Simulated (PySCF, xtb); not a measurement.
cyclopentadiene (C₅H₆), SMILES C1=CCC=C1.

GFN2-xTB (xtb) at its own geometry gives an orbital gap of 3.80 eV and a dipole moment of 0.85 D.

The structure is a stationary point at PBE0-D3(BJ)/def2-SVP. Other conformers were not sampled.

What does PBE0/def2-TZVP in PySCF give? (The exact figures need the calculation; the answer reports its results.)

gap 5.79 eV (levels -6.32 and -0.53 eV), dipole 0.49 D.
